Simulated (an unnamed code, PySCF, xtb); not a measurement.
Breaking the Ge1–H2 bond in CH4Ge (SMILES [CH3][GeH]) (multiplicity 1 held, fragments rigid). Energies count from the point at 1.605 Å.
Geometry at that point (charge 0, multiplicity 1):
```
atom    x (Å)    y (Å)    z (Å)
----  -------  -------  -------
Ge    -0.2642  -0.2022   0.3135
H     -1.2833  -0.5777  -0.8688
C      1.0068   0.7263  -0.9321
H      1.8767   1.1303  -0.4165
H      0.4830   1.5360  -1.4499
H      1.3361   0.0253  -1.7055
```

Restricted levels (R-, RO-) in cc, def2 and unpolarised 6-31G sets keep to the state of the molecule at rest. Unrestricted levels (U-) break spin symmetry where that is lower. Active spaces are followed from a long bond inwards. Curves can end on different states.

Frozen-core correlation. Filled d and f shells under p-block atoms count as core. Rows in 3-21G carry no dispersion term and start afresh at each structure; the Pople sets are all-electron and without relativity.

The values were computed with the unnamed code (Gaussian basis) for Hartree–Fock, density functionals and correlated methods; PySCF for 3-21G rows; xtb for the GFN methods.  The GFN methods have no spin term and hold the electronic entropy of 300 K.

| level | energy at R = 5.138 Å (kJ/mol) |
|---|---|
| GFN2-xTB | 359.5 |
| R-HF/3-21G | 621.2 |
| R-HF/cc-pVTZ | 568.4 |
| R-PBE/cc-pVTZ | 383.9 |
| U-PBE/cc-pVTZ | 295.4 |
| U-r2SCAN/cc-pVTZ | 298.1 |
| U-SCS-MP2/cc-pVTZ | … |
| R-CCSD(T)/cc-pVTZ | 203.0 |
| FIC-MRCISD on CASSCF(2,2)/cc-pVTZ | 297.6 |

The R-CCSD(T) value, far below the multireference one, is a failure of coupled cluster on a closed-shell reference at this stretched bond, not the bond's true energy.

Problem. Complete the blanks.

Solution. 
- U-SCS-MP2/cc-pVTZ, energy at R = 5.138 Å (kJ/mol): 285.1

Doubts at one or more of the structures used: a restricted determinant that unrestricted orbitals would lower (R-HF/3-21G, R-HF/cc-pVTZ, R-PBE/cc-pVTZ, R-CCSD(T)/cc-pVTZ); a spin-contaminated determinant (U-PBE/cc-pVTZ, U-r2SCAN/cc-pVTZ, U-SCS-MP2/cc-pVTZ); other coupled-cluster roots lie near (R-CCSD(T)/cc-pVTZ); T1 above 0.05 (R-CCSD(T)/cc-pVTZ).

The unnamed code is a first-principles code.
